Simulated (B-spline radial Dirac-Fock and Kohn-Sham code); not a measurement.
These are calculated numbers from a radial B-spline solver; the model is relaxed Dirac-Fock hole states (ΔSCF) with Breit and QED corrections and a finite nucleus. The model has no electron correlation.

**Question.** An atom or ion in its tabulated ground configuration has these computed binding energies (the last is its least bound level). Which is it?

```csv
level,binding energy (eV)
K,96659.8
L1,20401.7
L2,19727.0
L3,17281.5
M2,7093.8
M3,6504.5
"M4,5",5987.8
```

**Answer.** Po⁵⁷⁺: Z = 84 with 27 electrons, [Ar] 3d9. The hydrogen-like estimate √(E/Ry) = 84.3 for the K level lies 0.3 above Z (screening lowers it, relativity raises it); the outermost level, at 5987.8 eV, points to the charge.
